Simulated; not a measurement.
Reactions of CH$_{5}$FO$_{2}$Si, SMILES `O[SiH](O)CF`.

Isolated molecules relaxed with PBE0-D4/def2-TZVP; ΔE leaves out vibrations. CCSD(T)/CBS is the MP2 limit (def2-TZVPP, def2-QZVPP) plus CCSD(T) − MP2 in def2-TZVPP, frozen cores. This one scheme is used for every species. DFT in def2-TZVPP. For Ge outer-core shells are correlated without core-valence functions, which leaves a few kJ/mol of doubt a bond. Scalar relativity is left out up to krypton. One conformer a species, not always the lowest.

| reaction | PBE0-D4 (kJ/mol) | HF/CBS(def2) (kJ/mol) | ωB97X-V (kJ/mol) | PBE-D4 (kJ/mol) | CCSD(T)/CBS(def2) (kJ/mol) |
| --- | --- | --- | --- | --- | --- |
| `O[SiH](O)CF` + `O[SiH](F)S` → `O[SiH](O)S[SiH](O)F` + `CF` | -103 | -87 | -95 | -101 | -99 |
| `O[SiH](O)CF` + `[SiH3]C#[C][GeH3]` → `O[SiH](O)C#C[SiH3]` + `F[CH2][GeH3]` | -12 | -7 | -9 | -14 | -10 |
| `O[SiH](O)CF` + `[NH2][ZnH]` → `FC[NH][ZnH]` + `O[SiH2]O` | 10 | 3 | 9 | 10 | 14 |
| `O[SiH](O)CF` + HCl → `FCCl` + `O[SiH2]O` | 38 | 32 | 38 | 35 | 41 |
| `O[SiH](O)CF` + CH₃NH₂ → `NC[SiH](O)O` + `CF` | -15 | -6 | -13 | -14 | -14 |
| `O[SiH](O)CF` + `O=C[SiH](F)[SiH3]` → `O=C[SiH](O)CF` + `O[SiH](F)[SiH3]` | -2 | -1 | -3 | -2 | -2 |
| `O[SiH](O)CF` + `O[Si](F)(F)F` → `O[SiH](O)O[Si](F)(F)F` + `CF` | -150 | -181 | -153 | -141 | -158 |
| `O[SiH](O)CF` + `Cl[SiH2]Cl` → `O[SiH](O)C[SiH](Cl)Cl` + H–F | -150 | -110 | -137 | -144 | -154 |
| `O[SiH](O)CF` + `O[SiH2]F` → `O[SiH](O)O[SiH2]F` + `CF` | -145 | -179 | -149 | -136 | -154 |
| `O[SiH](O)CF` + `O[SiH2][CH2][GeH3]` → `O[SiH2]C[SiH](O)O` + `F[CH2][GeH3]` | -22 | -10 | -20 | -24 | -17 |

Largest T1 diagnostic: 0.016, for `[NH2][ZnH]`.

Wall times of runs on species here (2 to 14 atoms): PBE-D4/def2-TZVPP single point (26 runs), 0.2 to 14 s each on 2 to 4 threads, plus one NVIDIA H100 GPU for 5 of the runs; PBE0-D4/def2-TZVP vibrational analysis (18 runs), 1.2 s to 5 min each on 2 to 4 threads, plus one NVIDIA H100 GPU for 2 of the runs. They ran on various AMD EPYC, Arm Neoverse and Intel Xeon processors (where recorded). Some hosts and some GPUs were shared with other jobs. The program was a development build.
